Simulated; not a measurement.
A set of 12 reactions (redistribution), with CCSD(T)/CBS values in kJ/mol:

| reaction | ΔE |
| --- | --- |
| `[CH3][GeH]` + `B[SiH]([SiH3])O[SiH3]` → `[SiH3][O][GeH]` + `B[SiH](C)[SiH3]` | -5.1 |
| `BN(C)BC` + `B[SiH2]O` → `CB[SiH2]O` + `BN(B)C` | -2.6 |
| `[SiH3][CH]1[AlH][SiH2]1` + `[CH3][Al]([F])[F]` → `[F][Al]([F])[SiH3]` + `C[CH]1[AlH][SiH2]1` | 108.0 |
| `CB(S)C(N)F` + `C[SiH2]C(F)F` → `CB(F)C(N)F` + `C[SiH2]C(F)S` | -71.4 |
| `[SiH3][SiH2][SiH2][SiH3]` + `S[SiH2][SiH2][GeH3]` → `[SiH3][SiH2][SiH2][SiH2][GeH3]` + `[SiH3][SiH2]S` | -0.2 |
| `[GeH3][GeH3]` + `F[SiH](F)S[SiH2]Cl` → `F[SiH](F)[GeH3]` + `Cl[SiH2][S][GeH3]` | 47.6 |
| `N#C[SiH2][GaH2]` + `C[SiH](O)P` → `N#C[SiH2]P` + `C[SiH](O)[GaH2]` | 20.9 |
| `[F][GeH2][SiH3]` + `C[SiH2][O][GeH3]` → `C[SiH2][GeH2][F]` + `[SiH3][O][GeH3]` | 7.4 |
| `Cl[SiH2]S[SiH2]Cl` + `CC#[C][GeH3]` → `CC#C[SiH2]Cl` + `Cl[SiH2][S][GeH3]` | -4.4 |
| `O[Si](F)(Cl)[TeH]` + `[SiH3][SiH]1CO1` → `[TeH][SiH]1CO1` + `O[Si](F)([SiH3])Cl` | -10.7 |
| `[SiH3][O][Sc]([Cl])[Cl]` + `CC[SiH](Cl)O[SiH3]` → `[SiH3][O][Sc]([Cl])[O][SiH3]` + `CC[SiH](Cl)Cl` | 35.6 |
| `[SiH3][CH]1[AlH][SiH2]1` + `[CH3][Al]1[CH2][SiH2]1` → `[SiH3][Al]1[CH2][SiH2]1` + `C[CH]1[AlH][SiH2]1` | 97.8 |

Gas-phase electronic energies from the program, PBE0-D4/def2-TZVP geometries. CCSD(T)/CBS adds triple-zeta CCSD(T) − MP2 to the extrapolated MP2 energy (def2 sets, frozen cores). This one scheme is used for every species. DFT in def2-TZVPP. B3LYP here is the variant with VWN-RPA as its local correlation; programs differ in this. def2 core potentials past Kr. For Ga, Ge, Sc, Te outer-core shells are correlated without core-valence functions, which leaves a few kJ/mol of doubt a bond. Scalar relativity is left out up to krypton. One conformer a species, not always the lowest. Close contacts that the SMILES don't draw, and that count in the energies: H···Al 1.90 Å in `[SiH3][CH]1[AlH][SiH2]1`.

Give the mean, mean absolute and largest difference (level minus CCSD(T)/CBS, kJ/mol) for: PBE-D4, r2SCAN-D4, B3LYP-D4, ωB97X-V, B2PLYP, r2SCAN, B3LYP, HF/def2-TZVPP, MP2/def2-TZVPP, CCSD(T)/def2-TZVPP, HF/def2-QZVPP, MP2/def2-QZVPP, SCS-MP2/def2-QZVPP, HF/CBS(def2). (Best estimate.)

The calculation gave: 
```tsv
level	mean	mean absolute	largest
PBE-D4	-2.2	4.8	-13.0
r2SCAN-D4	1.6	3.6	-7.1
B3LYP-D4	-1.8	3.4	-11.6
ωB97X-V	-0.7	2.1	-6.8
B2PLYP	-2.0	2.9	-8.2
r2SCAN	1.3	3.6	-7.6
B3LYP	-3.9	5.4	-18.1
HF/def2-TZVPP	-2.8	8.6	-24.7
MP2/def2-TZVPP	1.3	2.4	8.8
CCSD(T)/def2-TZVPP	-0.3	1.6	-5.0
HF/def2-QZVPP	-2.6	8.7	-23.6
MP2/def2-QZVPP	1.5	3.0	11.8
SCS-MP2/def2-QZVPP	-0.5	1.0	-2.5
HF/CBS(def2)	-2.6	8.7	-23.4
```

The largest T1 diagnostic in the set is 0.015, for `[SiH3][SiH]1CO1` (customary mark 0.02).

CCSD(T)/CBS is a level of theory with its own doubt, and the functionals carry their triple-zeta basis error, so these figures describe this set and don't rank the functionals.

Wall times of runs on species here (6 to 17 atoms): PBE-D4/def2-TZVPP single point (45 runs), 1 to 20 s each on 2 to 4 threads, plus one NVIDIA H100 GPU for 4 of the runs; B3LYP-D4/def2-TZVPP single point (45 runs), 1.8 to 39 s each on 2 to 4 threads, plus one NVIDIA H100 GPU for 4 of the runs; wB97X-V/def2-TZVPP single point (45 runs), 2.9 to 36 s each on 2 to 4 threads, plus one NVIDIA H100 GPU for 4 of the runs; CCSD(T)/def2-QZVPP single point (3 runs), 6.5 to 36 s each on one NVIDIA H100 GPU, with 2 threads; PBE0-D4/def2-TZVP relaxation (45 runs), 8.5 s to 3 min each on 2 to 4 threads, plus one NVIDIA H100 GPU for 5 of the runs; PBE0-D4/def2-TZVP vibrational analysis (32 runs), 30 s to 5.3 min each on 2 to 4 threads, plus one NVIDIA H100 GPU for 2 of the runs. They ran on various AMD EPYC, Arm Neoverse and Intel Xeon processors (where recorded). Some hosts and some GPUs were shared with other jobs. The program was a development build.
